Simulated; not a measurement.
Input (revPBE/def2-TZVPD):

Input:
```yaml
crystal:
  periodic: [false, false, false]
  atoms:
    - {symbol: Cu, position_ang: [-0.00000000, -0.00000000, -0.80506115]}
    - {symbol: Cl, position_ang: [0.00000000, 0.00000000, 1.37333961]}
basis:
  gaussian:
    orbitals: def2-TZVPD
hamiltonian:
  xc: {name: revPBE}
magnetization: {spin_polarized: true, initial_magnetization: 2}
output: {forces: true}
```

Output:

```
Functional definition: revPBE
integrals: 0.03 GiB planned
749 factors; their error is unknown
mean field: 0.27 GiB planned
mean field evaluation 1: about -57156.7295 eV, gradient 1.2e1 eV
mean field evaluation 2: about -57144.2456 eV, gradient 5.6e1 eV
mean field evaluation 4: about -57156.6555 eV, gradient 1.9e1 eV
mean field evaluation 8: about -57157.5701 eV, gradient 5.4e0 eV
mean field evaluation 16: about -57157.7118 eV, gradient 9.7e-3 eV
mean field evaluation 32: about -57157.6133 eV, gradient 2.3e-2 eV
mean field evaluation 64: about -57156.1705 eV, gradient 7.2e0 eV
mean field evaluation 96: about -57157.6132 eV, gradient 1.3e-1 eV
mean field evaluation 128: about -57157.6912 eV, gradient 2.1e0 eV
mean field evaluation 160: about -57157.4598 eV, gradient 3.7e0 eV
mean field -57157.71180101 eV, -2100.5071657984 hartree, gradient 3.8e-6 eV, S^2 2.002479; 19 other end points of the search recorded, 0 dependent functions left out
the calculation of the forces begins
reference -57157.71186087 eV, -2100.5071679984 hartree; 24, 22 occupied and 70, 72 virtual orbitals, 749 factors
Total energy: -57157.71186087 eV, -2100.5071679984 hartree
Atom 0 at    -0.000000    -0.000000    -0.805061 Å, force    -0.000000     0.000000    -0.237855 eV/Å
Atom 1 at     0.000000     0.000000     1.373340 Å, force     0.000000    -0.000000     0.237855 eV/Å
Dipole moment:     0.002157    -0.000184    -0.085923 e Å
```

The spin state was set by rule to the triplet, an excited state of CuCl, whose ground state is a closed-shell singlet; other spins were not relaxed. The small dipole components across the bond show that this solution slightly breaks the axial symmetry.
